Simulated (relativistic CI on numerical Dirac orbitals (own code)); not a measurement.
# Electric-dipole transitions in Fr4+

Calculated at this level of theory: Dirac-Coulomb-Breit CI, KLI orbitals optimised for each configuration, model QED, valence Slater integrals scaled by 0.85, P86 correlation energy added to each configuration (own radial code, finite nucleus).

Configuration list (outside the closed core [Xe] 4f14 5d10): 6s2.6p3, 6s.6p4, 6s2.6p2.6d, 6p5, 6s2.6p2.6f, 6s2.6p2.5f, 6s2.6p2.7s, 6s.6p3.6d, 6s2.6p2.7p, 6s2.6p.5f.6d, 6s.6p3.6f, 6s2.6p2.7d, 6s2.6p2.8s, 6s2.6p2.8p, 6s2.6p2.5g, 6s2.6p2.8d, 6s2.6p2.9s, 6s2.6p2.7f, 6s.6p3.5f, 6s.6p3.7s, 6s2.6p2.9p, 6s.6p2.6d.7s, 6s2.6p.6d.6f, 6s2.6p.5f.5g, 6s.6p2.5f2, 6s2.6p.5f.7s, 6s.6p3.7p, 6s2.6p.6d2, 6s2.6d3, 6s2.6d2.6f, 6s2.5f.6d2, 6s2.6d2.7s, 6s.6p.6d3, 6s2.6p.5f2, 6s2.5f2.6d, 6s2.5f2.6f, 6s2.5f3, 6s2.5f2.7s, 6s.6p.5f2.6d, 6s2.6p.6f2, 6s2.6d.6f2, 6s2.6f3, 6s2.5f.6f2, 6s2.6f2.7s, 6s.6p.6d.6f2, 6p3.6d2, 6p2.6d3, 6p2.6d2.6f, 6p2.5f.6d2, 6p2.6d2.7s, 6s2.6p.6d.7s, 6s2.6d.6f.7s, 6s2.5f.6d.7s, 6s2.6d.7s2, 6s.6p.6d2.7s. Double excitations out of closed p, d and f shells are left out; levels of such configurations are missing from the list, as are those of other unlisted configurations, and high levels can miss mixing partners. These lack a partner that the ground configuration has and come out too high: 6s2.6p2.7p, 6s.6p3.6f, 6s2.6p2.7d, 6s2.6p2.8s, 6s2.6p2.8p.

| λ vac (Å) | Lower | Upper | A (s⁻¹) | gf | Branching (%) |
| --- | --- | --- | --- | --- | --- |
| 469.93 | 6s2.6p3 4S°_3/2 [2] | 6s2.6p2.6d 4P_3/2 [62] | 2.37e+10 | 3.14e+00 | 74.1 |
| 473.78 | 6s2.6p3 2P°_3/2 [1] | 6s2.6p2.6d 2F_5/2 [37] | 1.35e+10 | 2.73e+00 | 63.2 |
| 474.19 | 6s2.6p3 2P°_3/2 [1] | 6s2.6p2.6d 4P_1/2 [36] | 3.53e+10 | 2.38e+00 | 97.7 |
| 479.82 | 6s2.6p3 2P°_3/2 [1] | 6s2.6p2.6d 4P_3/2 [34] | 3.65e+10 | 5.04e+00 | 91.0 |
| 486.57 | 6s2.6p2.5f 4G°_5/2 [10] | 6s2.6p.5f.7s 4G_7/2 [331] | 1.69e+10 | 4.81e+00 | 76.9 |
| 487.72 | 6s2.6p3 2D°_5/2 [3] | 6s2.6p2.6d 2F_7/2 [61] | 2.89e+10 | 8.25e+00 | 100.0 |
| 489.17 | 6s2.6p3 2D°_5/2 [3] | 6s2.6p2.6d 2D_5/2 [60] | 2.55e+10 | 5.50e+00 | 70.3 |
| 489.80 | 6s.6p4 4P_5/2 [7] | 6s.6p3.6d 4P°_5/2 [231] | 2.38e+10 | 5.15e+00 | 82.1 |
| 489.95 | 6s.6p4 4P_5/2 [8] | 6s.6p3.6d 2F°_5/2 [292] | 2.63e+10 | 5.67e+00 | 74.5 |
| 494.81 | 6s.6p4 4P_5/2 [7] | 6s.6p3.6d 4D°_7/2 [222] | 2.15e+10 | 6.30e+00 | 85.1 |
| 495.15 | 6s2.6p3 2P°_3/2 [1] | 6s2.6p2.6d 4P_5/2 [24] | 2.39e+10 | 5.27e+00 | 88.7 |
| 500.33 | 6s2.6p2.5f 2F°_7/2 [11] | 6s.6p3.5f 4H_9/2 [318] | 1.41e+10 | 5.28e+00 | 70.8 |
| 511.51 | 6s2.6p3 2P°_3/2 [5] | 6s.6p4 2P_1/2 [102] | 4.69e+10 | 3.68e+00 | 98.1 |
| 519.55 | 6s2.6p2.6d 4F_3/2 [6] | 6s2.6p.6d2 4G°_5/2 [192] | 2.05e+10 | 4.99e+00 | 94.6 |
| 533.12 | 6s2.6p3 2D°_5/2 [3] | 6s.6p4 2P_3/2 [53] | 1.72e+10 | 2.93e+00 | 57.6 |
| 565.43 | 6s2.6p3 2P°_3/2 [5] | 6s2.6p2.6d 2D_5/2 [89] | 2.86e+10 | 8.24e+00 | 94.8 |
| 569.25 | 6s2.6p3 2P°_3/2 [5] | 6s2.6p2.6d 2P_3/2 [87] | 3.63e+10 | 7.05e+00 | 97.0 |
| 570.88 | 6s2.6p3 2D°_5/2 [3] | 6s.6p4 2D_5/2 [50] | 1.55e+10 | 4.54e+00 | 65.4 |
| 610.06 | 6s2.6p3 2D°_5/2 [3] | 6s2.6p2.6d 2G_7/2 [35] | 1.23e+10 | 5.49e+00 | 100.0 |
| 624.18 | 6s2.6p3 2P°_3/2 [1] | 6s.6p4 4P_5/2 [8] | 6.53e+09 | 2.29e+00 | 98.8 |

Terms are leading LS components. Brackets give the number of a level in order of energy, since labels repeat. The list gives strong lines, with weight on those to low levels, without lines whose two gauges differ by over a factor of 2.5, among the lowest 400 of 8294 levels, so that lines to higher ones, which can be the strongest, are missing. Levels whose partners in the same complex of configurations lie outside the list can be far off, and so can their lines. Rates are taken at the computed energies, electric ones in the length gauge.

At this charge configurations can still be misplaced by up to about 7 % of their energy. Levels and lines within the n = 5 or 6 shells can be off by up to 10 % or somewhat more, and those that change n by about 2 %, since core polarisation is missing. Levels that differ in their count of f electrons can be misplaced by several ten thousand cm⁻¹, since the correlation energy of f electrons is missing or only estimated; rates across such gaps can be off by orders of magnitude.

LS names give the leading component of a level, which can be under half, so a name can repeat, a term be missing and a line seem to break the LS rules.

The calculation behind this needed 22 s on one thread of Intel Xeon Platinum 8259CL (Skylake/Cascade Lake). The host was shared with other jobs, which can slow a run.
